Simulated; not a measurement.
Consider the redistribution: `[OH][Mg][Cl]` + `[CH3][Mg][O][SiH3]` → `[OH][Mg][O][SiH3]` + `[CH3][Mg][Cl]`.

Calculated with an electronic-structure code (gas phase, PBE0-D4/def2-TZVP geometries, no zero-point term in ΔE). CCSD(T)/CBS adds triple-zeta CCSD(T) − MP2 to the extrapolated MP2 energy (def2 sets, frozen cores). DFT in def2-TZVPP. HSE06 is defined as in plane-wave codes. For Mg outer-core shells are correlated without core-valence functions, which leaves a few kJ/mol of doubt a bond. One conformer a species, not always the lowest.

```json
{"level": "HSE06-D4", "ΔE (kcal/mol)": "0.0", "difference from CCSD(T)/CBS": "-0.3"}
{"level": "ωB97M-V", "ΔE (kcal/mol)": "0.1", "difference from CCSD(T)/CBS": "-0.2"}
{"level": "r2SCANh", "ΔE (kcal/mol)": "-0.1", "difference from CCSD(T)/CBS": "-0.4"}
{"level": "HSE06", "ΔE (kcal/mol)": "-0.1", "difference from CCSD(T)/CBS": "-0.4"}
{"level": "CAM-B3LYP", "ΔE (kcal/mol)": "0.0", "difference from CCSD(T)/CBS": "-0.3"}
{"level": "RPA@PBE/def2-TZVPP", "ΔE (kcal/mol)": "0.0", "difference from CCSD(T)/CBS": "-0.3"}
{"level": "HF/def2-TZVPP", "ΔE (kcal/mol)": "-0.1", "difference from CCSD(T)/CBS": "-0.4"}
{"level": "MP2/def2-TZVPP", "ΔE (kcal/mol)": "-0.2", "difference from CCSD(T)/CBS": "-0.5"}
{"level": "MP2/def2-QZVPP", "ΔE (kcal/mol)": "0.0", "difference from CCSD(T)/CBS": "-0.3"}
{"level": "SCS-MP2/def2-QZVPP", "ΔE (kcal/mol)": "0.0", "difference from CCSD(T)/CBS": "-0.3"}
{"level": "CCSD(T)/CBS", "ΔE (kcal/mol)": "0.3", "difference from CCSD(T)/CBS": "0"}
```

Largest T1 diagnostic among the species: 0.011.

Leaving LDA and LC-ωPBE aside and taking each functional with its dispersion term where it has one, the values, not all of them listed here, spread over 0.2 kcal/mol, from PBE-QIDH to BLYP-D4.

CCSD(T)/CBS has its own doubt, a few kJ/mol and more with outer-core shells, so smaller differences from it don't rank the levels.

Wall-clock times of runs on species here (4 to 10 atoms): LC-wPBE/def2-TZVPP single point (3 runs), 0.75 to 1.6 s each on 4 threads; HSE06-D4/def2-TZVPP single point, 3.3 s on 2 threads; MP2/def2-QZVPP single point (2 runs), 9 to 21 s each on 2 to 4 threads; CCSD(T)/def2-QZVPP single point (2 runs), 20 s to 1.7 min each on 4 threads. They ran on Arm Neoverse V1 or Arm Neoverse V2 (where recorded). Some hosts were shared, and the program was a development build.
